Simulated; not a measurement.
Values are calculated unless marked as measured or tabulated.
Problem. Species: Lr3+. Configuration: [Rn] 5f14 (the NIST ground configuration). Code: a radial shooting solver on a logarithmic mesh with Libxc functionals. Model: Dirac Kohn-Sham, PBEsol, spin-unpolarised, spherical densities, finite nucleus; Fermi nuclear charge, rms radius 5.95 fm (estimated from 0.836 A^(1/3) + 0.57 fm). Some entries of the table are withheld. Estimate them.

orbital  occ.  eigenvalue (hartree)  r(max) (bohr)  <1/r> (bohr^-1)
1s1/2       2                   (1)       0.006498            152.5
2s1/2       2             -1100.838        0.04046            39.71
2p1/2       2                   (2)        0.02772              (3)
2p3/2       4                   (4)        0.03820              (5)
3s1/2       2             -288.1499         0.1152            14.21
3p1/2       2             -272.5841         0.1056            14.16
3p3/2       4             -213.1053         0.1262            10.47
3d3/2       4             -188.6251        0.09607            10.38
3d5/2       6             -177.4730         0.1013            9.734
4s1/2       2             -78.67240         0.2551            6.090
4p1/2       2                   (6)         0.2498            5.992
4p3/2       4                   (7)         0.2883            4.731
4d3/2       4                   (8)         0.2746            4.561
4d5/2       6                   (9)         0.2851            4.333
4f5/2       6             -25.24377         0.2364            4.103
4f7/2       8             -24.43776         0.2408            4.018
5s1/2       2             -19.11479         0.5155            2.782
5p1/2       2                  (10)         0.5242            2.673
5p3/2       4                  (11)         0.5998            2.183
5d3/2       4              -7.10185         0.6308            1.965
5d5/2       6              -6.46465         0.6541            1.871
6s1/2       2              -3.52780          1.074            1.156
6p1/2       2              -2.57510          1.156            1.034
6p3/2       4              -1.88504          1.375           0.8271
5f5/2       6              -1.42267         0.7562            1.372
5f7/2       8              -1.32450         0.7727            1.328
7s1/2       0              -0.92922          2.570           0.4506
6d3/2       0              -0.89540          1.815           0.5761
6d5/2       0              -0.84901          1.911           0.5457
7p1/2       0              -0.71848          2.974           0.3882

Solution. 
(1) 1s1/2 eigenvalue (hartree): -5631.104
(2) 2p1/2 eigenvalue (hartree): -1067.956
(3) 2p1/2 <1/r> (bohr^-1): 39.86
(4) 2p3/2 eigenvalue (hartree): -817.0838
(5) 2p3/2 <1/r> (bohr^-1): 26.01
(6) 4p1/2 eigenvalue (hartree): -71.31324
(7) 4p3/2 eigenvalue (hartree): -54.95104
(8) 4d3/2 eigenvalue (hartree): -43.36588
(9) 4d5/2 eigenvalue (hartree): -40.51451
(10) 5p1/2 eigenvalue (hartree): -16.00364
(11) 5p3/2 eigenvalue (hartree): -11.64781

Run time: the run behind this took 0.25 s on one thread (processor not recorded).
